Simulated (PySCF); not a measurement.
PySCF job for Al2(mu-F)2(Br)4 (Al₂Br₄F₂), SMILES [Al]([Br])([F])[Br].[Al]([Br])([F])[Br] (of the two monomers; the molecule is their bridged dimer), neutral, multiplicity 1, PBE0/pcSseg-1. Coordinates come from a B3LYP-D3(BJ)/def2-SVP optimisation. The isomer is the one that the SMILES or the coordinates give; other isomers of the formula were not compared.

```python
import numpy as np
from pyscf import gto, scf, dft
from pyscf.prop.nmr import rks as nmr

mol = gto.M(
    atom='''
    Al    0.00000000    0.00000000    1.41134267
    Al    0.00000000   -0.00000000   -1.41134267
    F    -1.17191756    0.00000000    0.00000000
    Br    0.00000000    1.98548695    2.43698274
    Br    0.00000000   -1.98548696    2.43698273
    F     1.17191756    0.00000000    0.00000000
    Br    0.00000000    1.98548696   -2.43698273
    Br    0.00000000   -1.98548695   -2.43698274
    ''',
    basis='pcSseg-1',
    charge=0,
    spin=0,
    max_memory=1600,
    verbose=3,
)
mf = dft.RKS(mol, xc='pbe0').density_fit(auxbasis='def2-universal-jkfit')
mf.grids.level = 3
mf.conv_tol = 1e-10
mf.max_cycle = 100
mf.kernel()
n = nmr.NMR(mf)
n.verbose = 2
n.max_cycle_cphf = 60
sigma = n.kernel()
print('atom   isotropic/ppm   span/ppm')
for i, s in enumerate(sigma):
    w = np.linalg.eigvalsh((s + s.T) / 2)
    print(f'{mol.atom_symbol(i):2s}{i + 1:3d} {w.mean():14.3f} {w[2] - w[0]:11.3f}')
```

Log of the run:

```
converged SCF energy = -10978.9287241499
atom   isotropic/ppm   span/ppm
Al  1        455.317     200.420
Al  2        455.317     200.420
F   3        309.165      55.029
Br  4       2714.028     467.130
Br  5       2714.028     467.130
F   6        309.165      55.029
Br  7       2714.028     467.130
Br  8       2714.028     467.130
```

The calculation finished and met its thresholds.

Cost: about 4 core-minutes (a rough figure).
